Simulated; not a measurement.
Results of a calculation; reference values are marked as such.
The holmium ion Ho+, configuration [Xe] 4f11 6s1.

Level of theory: Dirac Kohn-Sham, PBE, spin-unpolarised, spherical densities, finite nucleus; open shells are shared between the two j in proportion to 2j + 1; Fermi nuclear charge, rms radius 5.2022 fm (a radial shooting solver on a logarithmic mesh with Libxc functionals).

Energy parts (eV):
| part | energy |
|---|---|
| total | -343599.05 |
| kinetic | 377984.65 |
| electron-nucleus | -848208.15 |
| Hartree | 134016.04 |
| exchange-correlation | -7391.58 |

Orbitals (lengths in bohr, moments of r in powers of bohr; r(90%) holds 90 % of the orbital's charge):
| orbital | occ. | eigenvalue (eV) | r(90%) | small-component weight |
|---|---|---|---|---|
| 1s1/2 | 2 | -55430.14 | 0.0376 | 6.27e-02 |
| 2s1/2 | 2 | -9272.142 | 0.136 | 1.40e-02 |
| 2p1/2 | 2 | -8826.195 | 0.120 | 1.40e-02 |
| 2p3/2 | 4 | -7969.279 | 0.130 | 1.29e-02 |
| 3s1/2 | 2 | -2075.845 | 0.337 | 4.48e-03 |
| 3p1/2 | 2 | -1880.533 | 0.329 | 4.43e-03 |
| 3p3/2 | 4 | -1701.546 | 0.348 | 4.11e-03 |
| 3d3/2 | 4 | -1366.401 | 0.320 | 3.99e-03 |
| 3d5/2 | 6 | -1327.294 | 0.326 | 3.90e-03 |
| 4s1/2 | 2 | -415.2042 | 0.746 | 1.44e-03 |
| 4p1/2 | 2 | -337.6189 | 0.770 | 1.36e-03 |
| 4p3/2 | 4 | -297.4862 | 0.814 | 1.24e-03 |
| 4d3/2 | 4 | -169.7119 | 0.888 | 1.06e-03 |
| 4d5/2 | 6 | -162.4308 | 0.904 | 1.03e-03 |
| 4f5/2 | 4.71429 | -10.1896 | 1.47 | 6.04e-04 |
| 4f7/2 | 6.28571 | -9.2117 | 1.52 | 5.88e-04 |
| 5s1/2 | 2 | -56.8407 | 1.85 | 2.90e-04 |
| 5p1/2 | 2 | -35.9854 | 2.13 | 2.26e-04 |
| 5p3/2 | 4 | -30.9718 | 2.29 | 1.96e-04 |
| 6s1/2 | 1 | -8.9491 | 5.36 | 3.52e-05 |

The highest occupied level is 6s1/2 at -8.949 eV. The density falls to 0.001 e/bohr^3 at r = 4.40 bohr.

The run behind this took 0.23 s of wall time on one thread (processor not recorded).
